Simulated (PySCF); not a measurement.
Electrostatic solvation of a mixed set.

Level: CAM-B3LYP/def2-SVPD in PySCF, non-relativistic, each on one gas-phase PBE0-D3(BJ)/def2-SVP geometry that isn't relaxed in the solvent. The solvent is an IEF-PCM continuum (cavity from Bondi-type radii × 1.2). Only the electrostatic response of the medium enters. Spin–orbit coupling is left out although an atom past zinc is present.

Problem. Order them by E(solvent) − E(gas) in chloroform (ε = 4.711), most negative first (kJ/mol).
A. `[CH3:1][C:2](=[S:3])[CH2:4][F:5]` with C1–C2–C4–F5 -1°
B. `[CH:1]1=[CH:2][Se:3][C@H:4]([CH:5]2[CH2:6][CH2:7]2)[CH2:8]1` with Se3–C4–C5–C6 85°, C1–C2–Se3–C4 13°, C2–Se3–C4–C5 98°, C4–C5–C6–C7 109°, Se3–C4–C8–C1 31°
C. `c1c[cH+]1`
D. `[CH3:1][CH2:2][C:3]([CH3:4])([CH3:5])[BH2-:6][NH3+:7]` with C1–C2–C3–C4 180°, C2–C3–B6–N7 54°
E. `[CH2:1]=[C:2]([F:3])[S:4][CH3:5]` with C1–C2–S4–C5 -142°

Solution. C (-217.8), D (-33.3), A (-13.6), B (-11.1), E (-9.3).

| SMILES | charge | ΔE (kJ/mol) | polarisation term (kJ/mol) | HOMO shift (eV) | dipole gas (D) | dipole solvent (D) | atoms | lowest singlet, gas (eV) | lowest singlet, solvent (eV) |
| --- | --- | --- | --- | --- | --- | --- | --- | --- | --- |
| c1c[cH+]1 | 1 | -217.8 | -217.9 | +4.43 | – | – | 6 | 7.24 | 7.23 |
| CCC(C)(C)[BH2-][NH3+] | 0 | -33.3 | -38.6 | 0.00 | 4.82 | 5.99 | 23 | 6.13 | 6.71 |
| CC(=S)CF | 0 | -13.6 | -15.4 | -0.03 | 1.10 | 1.61 | 10 | 2.62 | 2.72 |
| C1=C[Se][C@H](C2CC2)C1 | 0 | -11.1 | -12.4 | -0.06 | 1.64 | 2.21 | 18 | 4.22 | 4.27 |
| C=C(F)SC | 0 | -9.3 | -10.2 | 0.00 | 1.10 | 1.33 | 10 | 5.39 | 5.41 |

The ion comes first with 217.8 kJ/mol, the neutral species gain 33.3 at most. The polarisation term is half the interaction of the solute with the induced surface charges. No dipole is given for ions, as it depends on the origin. Singlets are vertical TDDFT energies (frozen core, non-equilibrium response), the lowest in each medium.

Run times: 10 timed runs behind this (TDDFT CAM-B3LYP/def2-SVPD; inputs of 6 to 23 atoms) took 2.7 s to 4.3 min of wall time each (median 43 s), on one thread (processor not recorded).
